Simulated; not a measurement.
Results of a calculation; reference values are marked as such.
Rn LXIX, configuration [Ar] (the NIST ground configuration).

Code: a radial shooting solver on a logarithmic mesh with Libxc functionals. Model: non-relativistic Kohn-Sham, PBE, spin-polarised, spherical densities, point nucleus; relativity is left out, which matters for an element this heavy.

Energy parts (eV):
total: -451409.75
kinetic: 451385.78
electron-nucleus: -941813.02
Hartree: 44175.49
exchange-correlation: -5158.01

Orbitals (lengths in bohr, moments of r in powers of bohr; <r^-3> diverges for s and p1/2):
orbital	occ.	eigenvalue (eV)	<r>	<r^2>	<1/r>	<r^-3>
1s	2	-92752.35	0.01759	0.0004134	85.45	-
2s	2	-20191.39	0.07309	0.006247	20.41	-
2p	6	-19727.47	0.06167	0.004589	20.40	23160
3s	2	-8203.999	0.1724	0.03374	8.578	-
3p	6	-8019.161	0.1624	0.03037	8.535	6055

The highest occupied level is 3p at -8019.2 eV. Virial ratio -V/T = 2.00005. The electron density at the nucleus is 4.575e+05 e/bohr^3.

Run time: the calculation behind this took 0.13 s on one thread (processor not recorded).
